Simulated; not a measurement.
Results of a calculation; reference values are marked as such.
Problem. The table gives one normalised radial function P(r) = r R(r) (large component) of Rf4+ in [Rn] 5f14 (r in bohr). Level of theory: Dirac Kohn-Sham, PBE, spin-unpolarised, spherical densities, point nucleus (a radial shooting solver on a logarithmic mesh with Libxc functionals).

r           P
0.002409   0.0000
0.003213   0.0000
0.004319   0.0000
0.005761   0.0001
0.007746   0.0002
0.01033    0.0004
0.01378    0.0012
0.01853    0.0031
0.02471    0.0080
0.03322    0.0203
0.04431    0.0475
0.05957    0.1054
0.07945    0.2081
0.1068     0.3671
0.1425     0.5374
0.1915     0.6183
0.2555     0.4591
0.3435    -0.0131
0.4581    -0.6194
0.6159    -1.0642
0.8215    -1.1133
1.104     -0.8556
1.473     -0.5201
1.981     -0.2424
2.642     -0.0857
3.552     -0.0193
4.737     -0.0025

Which n and l does it have? It may be an empty orbital.

Solution. n = 5, l = 3: the number of nodes gives n - l - 1 = 1, the rise at small r points to l (for j = l - 1/2 the large component starts as r^gamma with gamma = sqrt(l^2 - (Z/c)^2) = 2.90 and the r^(l+1) term takes over further out; the orbital of l - 1 with the same j starts with the same power, but with a larger coefficient, and does not steepen), and the extent must fit the shell. The curve is that of 5f5/2; the two j differ most near the nucleus, where j = l - 1/2 has the larger amplitude, and in heavy atoms j = l - 1/2 is also the more compact. 5f5/2: eigenvalue -57.401 eV, 1 radial node at r = 0.341 bohr, <r> = 0.920 bohr, 90 % of the charge inside 1.44 bohr.

Run time: the calculation behind this took 0.24 s of wall time on one thread (processor not recorded).
